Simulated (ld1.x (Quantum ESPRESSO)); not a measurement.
## LDA (PZ) PAW dataset for terbium (Tb), fully relativistic all-electron reference.

The input file (ld1.x (Quantum ESPRESSO) 7.5):

```
&input
   title='Tb', zed=65., rel=2, dft='PZ', iswitch=3,
   config='[Xe] 4f9 5d0 6s2 6p0', rel_dist='average',
   nld=7, rlderiv=3.25, eminld=-5.0, emaxld=5.0, deld=0.02
 /
 &inputp
   pseudotype=3, lpaw=.true., tm=.true., lloc=-1, rcloc=1.30,
   nlcc=.true., new_core_ps=.true., rcore=1.30,
   which_augfun='PSQ', rmatch_augfun=1.05,
   file_pseudopw='Tb.UPF', file_wfcaegen='ae.wfc', file_wfcncgen='nc.wfc', file_beta='beta', file_chi='chi', file_wfcusgen='us.wfc'
 /
8
5S  1  0   2.00   0.00  1.80  2.20  0.0
6S  2  0   2.00   0.00  1.80  2.20  0.0
5P  2  1   6.00   0.00  2.45  3.00  0.0
6P  3  1   0.00   0.00  2.45  3.00  0.0
5D  3  2   0.00   0.00  1.70  2.30  0.0
5D  3  2   0.00   1.95  1.70  2.30  0.0
4F  4  3   9.00   0.00  1.25  1.55  0.0
4F  4  3   0.00   1.00  1.25  1.55  0.0
 &test
   configts(1)='4f9 5s2 5p6 5d0 6s2 6p0'
 /
```

Command:

```bash
ld1.x < Tb.in > Tb.out
```

The program printed (shortened: banner, matrices, multipoles, cross overlaps and the repeated all-electron block are left out):

```
[... start of the log left out ...]
     Speed at rcutus      0.673 a.u.,  v/c =  0.004910,  (v/c)^2 =  0.00002411

     Wfc 5D LC norm =  0.99995510 SC norm =  0.00004150 missing  0.00000340
     Speed at rcutus      0.659 a.u.,  v/c =  0.004808,  (v/c)^2 =  0.00002311

     Wfc 4F LC norm =  0.99946278 SC norm =  0.00053722 missing  0.00000000
     Speed at rcutus      0.834 a.u.,  v/c =  0.006087,  (v/c)^2 =  0.00003705

     Wfc 4F LC norm =  0.99947655 SC norm =  0.00052331 missing  0.00000014
     Speed at rcutus      0.857 a.u.,  v/c =  0.006256,  (v/c)^2 =  0.00003914
      Wfc-us  5S rcutus= 2.227  Estimated cut-off energy=    11.22 Ry
      Wfc-us  6S rcutus= 2.227  Estimated cut-off energy=    22.73 Ry
      Wfc-us  5P rcutus= 3.006  Estimated cut-off energy=     9.81 Ry
      Wfc-us  5P rcutus= 3.006  Estimated cut-off energy=     9.67 Ry
      Wfc-us  6P rcutus= 3.006  Estimated cut-off energy=    18.42 Ry
      Wfc-us  6P rcutus= 3.006  Estimated cut-off energy=    18.20 Ry
      Wfc-us  5D rcutus= 2.283  Estimated cut-off energy=    21.39 Ry
      Wfc-us  5D rcutus= 2.283  Estimated cut-off energy=    21.33 Ry
      Wfc-us  5D rcutus= 2.283  Estimated cut-off energy=    58.59 Ry
      Wfc-us  5D rcutus= 2.283  Estimated cut-off energy=    31.04 Ry
      Wfc-us  4F rcutus= 1.569  Estimated cut-off energy=    64.80 Ry
      Wfc-us  4F rcutus= 1.569  Estimated cut-off energy=    64.71 Ry
      Wfc-us  4F rcutus= 1.569  Estimated cut-off energy=   107.63 Ry
      Wfc-us  4F rcutus= 1.569  Estimated cut-off energy=   106.65 Ry

     Required augmentation: PSQ   radius:    1.050000

     Q pseudized with Bessel functions
     Expected ecutrho=     492.3441 due to l1=  3   l2=  3

 %%%%%%%%%%%%%%%%%%%%%%%%%%%%%%%%%%%%%%%%%%%%%%%%%%%%%%%%%%%%%%%%%%%%%%%%%%%%%%
     Error in routine new_paw_hamiltonian (1):
     negative rho
 %%%%%%%%%%%%%%%%%%%%%%%%%%%%%%%%%%%%%%%%%%%%%%%%%%%%%%%%%%%%%%%%%%%%%%%%%%%%%%

     stopping ...
```

The run stopped because the spherical valence density built from the smooth waves and the augmentation charge turned negative at some radius.

The run took about 0.26 s on one core of a shared server CPU.
